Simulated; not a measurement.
Results of a calculation; reference values are marked as such.
Task: Cm IV, configuration [Hg] 5f7 6p5.5 7s0.5 (fractional occupations, a model configuration). Code: a radial shooting solver on a logarithmic mesh with Libxc functionals. Model: Dirac Kohn-Sham, PBE, spin-unpolarised, spherical densities, finite nucleus; open shells fill j = l - 1/2 first; Fermi nuclear charge, rms radius 5.8153 fm.

Spin-orbit splittings of the eigenvalues, e(l+1/2) - e(l-1/2), with zeta = 2 splitting/(2l+1) and mean radii in bohr:

| shell | occ. | splitting (eV) | zeta (eV) | <r> j=l-1/2 | <r> j=l+1/2 |
|---|---|---|---|---|---|
| 2p | 6 | 4739 | 3159 | 0.04254 | 0.05333 |
| 3p | 6 | 1104 | 736.1 | 0.1292 | 0.1486 |
| 3d | 10 | 218.5 | 87.39 | 0.1278 | 0.1334 |
| 4p | 6 | 294.0 | 196.0 | 0.2961 | 0.3337 |
| 4d | 10 | 53.29 | 21.31 | 0.3287 | 0.3397 |
| 4f | 14 | 14.39 | 4.110 | 0.3250 | 0.3303 |
| 5p | 6 | 73.13 | 48.75 | 0.6354 | 0.7151 |
| 5d | 10 | 10.92 | 4.367 | 0.7901 | 0.8177 |
| 5f | 7 | 1.429 | 0.4084 | 1.181 | 1.212 |
| 6p | 5.5 | ? | ? | 1.483 | 1.707 |
| 6d | 0 | 1.036 | 0.4143 | 2.325 | 2.416 |
| 7p | 0 | 2.162 | 1.441 | 3.527 | 3.923 |

Estimate the 6p splitting.

Result: 12.32 eV (zeta = 8.215 eV).

Run time: the calculation behind this took 0.23 s of wall time on one thread of Intel Xeon Platinum 8559C. The host was shared, so the time is rough.
